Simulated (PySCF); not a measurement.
Unrelated species, one level of theory. Theory: TDDFT PBE0/def2-SVPD, vertical, gas phase, core orbitals frozen in the response (PySCF 2.14.0, density-fitted response routines). Geometries: GFN2-xTB; one conformer of each isolated species. Triplets are in the Tamm–Dancoff approximation.

Problem. Rank by computed lowest triplet energy, highest first.
A. `OCC1COCOC1`
B. `Cc1cc(F)c(F)nn1`
C. `C#C[SiH2]SCC`
D. `Cl[SiH2]n1ccnc1`
E. `O=COC1C=C[SiH2]C=1`

Solution. A (6.73 eV), C (4.75 eV), D (4.32 eV), B (2.98 eV), E (2.69 eV).

```csv
SMILES,T1 (eV),first f ≥ 0.01 (nm),f (S1),gap (eV),α (au),HOMO (eV),S1 mainly
OCC1COCOC1,6.73,161,0.004,8.20,71.1,-7.79,H-2→L (51%)
C#C[SiH2]SCC,4.75,246,0.012,6.28,93.3,-6.85,H→L (97%)
Cl[SiH2]n1ccnc1,4.32,217,0.020,6.61,82.3,-6.96,H→L (94%)
Cc1cc(F)c(F)nn1,2.98,227,0.003,5.41,71.3,-7.27,H→L (99%)
O=COC1=C[SiH2]C=C1,2.69,286,0.024,5.19,88.4,-6.94,H→L (98%)
```

H and L stand for HOMO and LUMO.

Time and hardware: 5 timed runs behind this (TDDFT PBE0/def2-SVPD; inputs of 12 to 18 atoms) took 20 s to 1.8 min of wall time each (median 93 s), on one thread of various AMD EPYC, Arm Neoverse and Intel Xeon processors (where recorded). Some hosts were shared, so the times are rough.
